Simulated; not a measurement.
Results of a calculation; reference values are marked as such.
Isoelectronic series with 7 electrons, all held in the configuration [He] 2s2 2p3, which need not be the ground one along the series. Code: a radial shooting solver on a logarithmic mesh with Libxc functionals. Model: Dirac Kohn-Sham, LDA (Slater exchange, Perdew-Wang correlation), spin-unpolarised, spherical densities, point nucleus; open shells fill j = l - 1/2 first. Total energies (hartree) and orbital eigenvalues (eV):

ion    E (hartree)      2p3/2      2p1/2      2s1/2
N        -54.05528    -7.2280    -7.2473   -18.4160
Mg5+    -186.12700  -164.1852  -164.5834  -194.0806
Cl10+   -400.34603  -492.8988  -495.0369  -543.1772
Ti15+   -697.57374  -992.1481  -999.1053  -1066.230
Co20+  -1079.08927  -1662.116  -1679.450  -1766.037
Ge25+  -1546.57380  -2503.295  -2539.869  -2646.543
Rb30+  -2102.14423  -3516.382  -3585.285  -3712.832
Mo35+  -2748.40267  -4702.259  -4821.840  -4971.228
Ag40+  -3488.50146  -6061.982  -6257.055  -6429.454
Te45+  -4326.22769  -7596.790  -7900.034  -8096.855
La50+   -5266.1127  -9308.099  -9761.733  -9984.669
Sm55+   -6313.5750  -11197.51  -11855.32  -12106.40
Ho60+   -7475.1084  -13266.81  -14196.65  -14478.32
Hf65+   -8758.5328  -15517.98  -16804.86  -17120.07
Ir70+  -10173.3356  -17953.17  -19703.28  -20055.62
Pb75+  -11731.1432  -20574.77  -22920.53  -23314.44
Fr80+  -13446.3911  -23385.30  -26492.26  -26933.27
U85+   -15337.3026  -26387.51  -30463.55  -30958.65

Time and hardware: 18 timed runs behind this needed 0.04 to 0.05 s of wall time each (median 0.05 s), on one thread (processor not recorded).
